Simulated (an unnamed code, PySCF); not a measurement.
Torsion C1–O2–Ge3–N4 in CH5GeNO (SMILES C[O][Ge][NH2]); at each angle all else is relaxed with GFN2-xTB, and the levels are single points there.
Geometry at 180° (charge 0, multiplicity 1):
| atom | x (Å) | y (Å) | z (Å) |
|---|---|---|---|
| C | -1.7109 | -0.0735 | 0.2871 |
| O | -0.3678 | 0.2000 | 0.0027 |
| Ge | 1.1135 | 0.0129 | 1.0311 |
| N | 2.1725 | 0.6297 | -0.2947 |
| H | -2.2973 | 0.8433 | 0.1744 |
| H | -1.8596 | -0.4580 | 1.3010 |
| H | -2.0864 | -0.8156 | -0.4237 |
| H | 3.1727 | 0.7436 | -0.2615 |
| H | 1.8102 | 0.9114 | -1.1934 |

Quantity: the energy at 300° less that at 180°.

On the grid 0° to 330°, 300° is the highest and 180° the lowest point at MP2/CBS(cc-pVTZ, cc-pVQZ) + ΔCCSD(T)/cc-pVTZ.

Frozen-core correlation. Filled d and f shells under p-block atoms count as core. CBS: X⁻³ extrapolation of the correlation energy, Hartree–Fock from the larger set.

Run with the unnamed code; PySCF for the dispersion terms.

Costs are ratios of core time to PBE/def2-TZVPP (roughly 9 s), for whole runs (searches for the state included, and forces where a run took them) on one shared machine, so rough; each difference counts from 283.7 meV (MP2/CBS(cc-pVTZ, cc-pVQZ) + ΔCCSD(T)/cc-pVTZ, a level with limits of its own).

| level | basis functions | cost | difference (meV) |
|---|---|---|---|
| SVWN5/def2-TZVPP | 211 | ×0.8 | 23.1 |
| PBE/def2-TZVPP | 211 | ×1 | 9.5 |
| PBE-D3(BJ)/def2-TZVPP | 211 | ×1 | 10.2 |
| BLYP-D3(BJ)/def2-TZVPP | 211 | ×1 | -4.6 |
| PBE0/def2-TZVPP | 211 | ×1 | -0.6 |
| B3LYP/def2-TZVPP | 211 | ×1 | -15.4 |
| r2SCAN/def2-TZVPP | 211 | ×2 | 22.0 |
| r2SCAN-D3(BJ)/def2-TZVPP | 211 | ×2 | 21.2 |
| MP2/cc-pVQZ | 383 | ×2 | 2.6 |
| CCSD(T)/cc-pVDZ | 94 | ×3 | 43.3 |
| wB97X-V/def2-TZVPP | 211 | ×3 | 1.1 |
| CCSD(T)/cc-pVTZ | 203 | ×60 | 9.8 |

With a budget of 30 times the cost of PBE/def2-TZVPP, the closest level: PBE0/def2-TZVPP, at -0.6 meV; next is wB97X-V/def2-TZVPP at 1.1 meV.

What the step from CCSD(T)/cc-pVDZ to CCSD(T)/cc-pVTZ costs and buys: 94 to 203 functions, cost ×20 (rough); the difference goes from 43.3 to 9.8 meV.
